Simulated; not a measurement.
Coulomb parameter of the 5f shell of the fermium ion Fm+ in the model configuration [Rn] 5f11 7s1 7p1, as a second difference U = [E(n + 1) + E(n - 1) - 2 E(n)] / (1)^2 with all orbitals relaxed. "Bare": the charge of the atom changes with n. "Screened": the 7p shell takes up the change at fixed total charge, which measures U(5f,5f) + U(7p,7p) - 2 U(5f,7p). Calculated with a radial shooting solver on a logarithmic mesh with Libxc functionals: scalar-relativistic Kohn-Sham, r2SCAN, spin-unpolarised, spherical densities, finite nucleus; meta-GGA in the generalised Kohn-Sham scheme; Fermi nuclear charge, rms radius 5.89 fm (estimated from 0.836 A^(1/3) + 0.57 fm).

| case | configuration | E - E(n) (eV) |
|---|---|---|
| start | [Rn] 5f11 7s1 7p1 | 0.000 |
| bare +1 | [Rn] 5f12 7s1 7p1 | -13.244 |
| bare -1 | [Rn] 5f10 7s1 7p1 | 27.057 |
| screened +1 | [Rn] 5f12 7s1 | -9.978 |
| screened -1 | [Rn] 5f10 7s1 7p2 | 16.396 |

U(bare) = 13.813 eV, U(screened by 7p) = 6.418 eV, against the Slater integral F0(5f,5f) = 23.308 eV with frozen orbitals.

Time and hardware: 5 timed runs behind this needed 0.12 to 0.14 s of wall time each (median 0.14 s), on one thread (processor not recorded).
